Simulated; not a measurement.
All-electron atom: the carbon ion C3+ in 2s1 3s2 (not the ground configuration).

Calculated with a radial shooting solver on a logarithmic mesh with Libxc functionals: non-relativistic Kohn-Sham, PBEsol, spin-polarised, spherical densities, point nucleus; open shells are filled with parallel spins first.

Energy parts (eV):
| part | energy |
|---|---|
| total | -199.299 |
| kinetic | 198.131 |
| electron-nucleus | -427.720 |
| Hartree | 56.045 |
| exchange-correlation | -25.755 |

Orbitals (lengths in bohr, moments of r in powers of bohr; r(max) is where P^2 peaks):
orbital  occ.  eigenvalue (eV)     <r>  r(max)
2s up       1         -90.8008   1.010  0.8724
2p up       0         -87.9071  0.8612  0.6922
2s down     0         -83.9705   1.035  0.8799
2p down     0         -81.6621  0.8719  0.6830
3s up       1         -30.2487   2.515   2.369
3s down     1         -29.6312   2.559   2.421
3d up       0         -26.6063   2.056   1.707
3d down     0         -24.9716   2.227   1.930

The highest occupied level is 3s down at -29.631 eV. The configuration is held as typed, so some empty levels lie below it. Virial ratio -V/T = 2.00590. Spin moment in Bohr magnetons: 1. Summed over all electrons, <r^2> = 15.76 bohr^2, which gives a Langevin (diamagnetic) susceptibility term of -12.5 x 10^-6 cm^3/mol.

The calculation behind this took 0.06 s of wall time on one thread (processor not recorded).
